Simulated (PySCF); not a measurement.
Geometries of 2 isomers of CH8GeOSSi, from PySCF 2.14.0, PBE0-D3(BJ)/def2-SVP geometry optimisation, gas phase. One conformer each, no zero-point energy, no frequencies.

Problem. Which isomer lies lower at this level?
A.
```xyz
13
angstrom
C      2.071    0.868   -0.401
S      1.644   -0.614    0.573
Si     0.492   -1.677   -0.884
O     -0.899   -0.861   -1.257
Ge    -2.031    0.007   -0.176
H      1.171    1.385   -0.760
H      2.623    1.542    0.268
H      2.714    0.609   -1.253
H      1.257   -1.831   -2.153
H      0.220   -2.997   -0.244
H     -1.417    1.374    0.169
H     -2.265   -0.835    1.091
H     -3.319    0.165   -0.995
```
B.
```xyz
13
angstrom
C      1.973    0.947    0.188
S      0.934    0.515    1.623
Ge     0.088   -1.397    0.903
O     -1.052   -1.072   -0.424
Si    -2.026    0.240   -0.734
H      2.486    1.884    0.444
H      1.364    1.112   -0.712
H      2.729    0.173   -0.007
H      1.174   -2.293    0.290
H     -0.669   -2.026    2.081
H     -2.804    0.644    0.478
H     -1.219    1.412   -1.196
H     -2.972   -0.151   -1.818
```

Solution. A. That is `CS[SiH2][O][GeH3]`, 3.4 kcal/mol below the other.

| SMILES | atoms numbered as above | E (Eh) | relative (kcal/mol) | relative (kJ/mol) | dipole (D) |
| --- | --- | --- | --- | --- | --- |
| CS[SiH2][O][GeH3] | [CH3:1][S:2][SiH2:3][O:4][GeH3:5] | -2881.69175 | 0.0 | 0.0 | 1.40 |
| C[S][GeH2][O][SiH3] | [CH3:1][S:2][GeH2:3][O:4][SiH3:5] | -2881.68640 | 3.4 | 14.1 | 1.32 |

Run times: of two timed runs behind this (PBE0-D3(BJ)/def2-SVP geometry optimisation; inputs of 13 atoms), the shorter took 1.9 min of wall time and the longer 4.5 min, on one thread of Arm Neoverse V2 (where recorded). Some hosts were shared with other jobs.
